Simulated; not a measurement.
Results of a calculation; reference values are marked as such.
V3+, 20 electrons, occupied as [Ne] 3s1 3p6 3d2 4p1 (not the ground configuration). Code: a radial shooting solver on a logarithmic mesh with Libxc functionals. Model: non-relativistic Kohn-Sham, PBE, spin-polarised, spherical densities, point nucleus; open shells are filled with parallel spins first.

Unscreened Slater integrals over Kohn-Sham orbitals (cm^-1). They are taken over the spin-up orbitals.

integral    value
F0(4p,4p)   73514
F2(4p,4p)   39357
F0(4p,3d)   92867
F2(4p,3d)   24743
G1(4p,3d)  9273.6
G3(4p,3d)  8584.2
F0(4p,3p)   94107
F2(4p,3p)   22541
G0(4p,3p)  5932.4
G2(4p,3p)  7084.7
F0(4p,3s)   94538
G1(4p,3s)  6968.3
F0(3d,3d)  186030
F2(3d,3d)   89456
F4(3d,3d)   56375
F0(3d,3p)  194160
F2(3d,3p)   94412
G1(3d,3p)  116480
G3(3d,3p)   71652
F0(3d,3s)  198030
G2(3d,3s)   89578
F0(3p,3p)  204470
F2(3p,3p)  103360
F0(3p,3s)  208590
G1(3p,3s)  139050
F0(3s,3s)  213090

Derived for the open shells (J is the average intra-shell exchange parameter used in DFT+U). 3d: Racah B = F2/49 - 5 F4/441 = 1186 cm^-1, C = 35 F4/441 = 4474 cm^-1, C/B = 3.77, F4/F2 = 0.630, J = (F2 + F4)/14 = 10420 cm^-1. 4p: J = F2/5 = 7871 cm^-1.

The calculation behind this took 0.11 s of wall time on one thread (processor not recorded).
